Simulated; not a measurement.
Values are calculated unless marked as measured or tabulated.
All-electron atom: Cm4+ in [Rn] 5f6. Code: a radial shooting solver on a logarithmic mesh with Libxc functionals. Model: scalar-relativistic Kohn-Sham, PBE, spin-polarised, spherical densities, finite nucleus; open shells are filled with parallel spins first (spin-orbit coupling, left out, can overturn this in heavy ions); Fermi nuclear charge, rms radius 5.8153 fm.

Normalised radial functions P(r) = r R(r), r in bohr:

r	5f up	5f down
0.002589	0.0000	0.0000
0.004019	0.0000	0.0000
0.006241	0.0000	0.0000
0.009613	0.0002	0.0002
0.01493	0.0007	0.0007
0.02318	0.0034	0.0034
0.0357	0.0139	0.0138
0.05543	0.0512	0.0508
0.08607	0.1557	0.1543
0.1326	0.3508	0.3476
0.2058	0.5202	0.5151
0.3196	0.3148	0.3104
0.4923	-0.3625	-0.3616
0.7644	-0.9587	-0.9470
1.187	-0.9003	-0.8905
1.828	-0.4700	-0.4852
2.839	-0.1275	-0.1446
4.408	-0.0133	-0.0174

5f up: eigenvalue -47.685 eV, 1 radial node at r = 0.400 bohr, <r> = 1.14 bohr, 90 % of the charge inside 1.77 bohr. 5f down (empty): eigenvalue -43.870 eV, 1 radial node at r = 0.400 bohr, <r> = 1.16 bohr, 90 % of the charge inside 1.83 bohr.

Time and hardware: the calculation behind this took 0.26 s of wall time on one thread (processor not recorded).
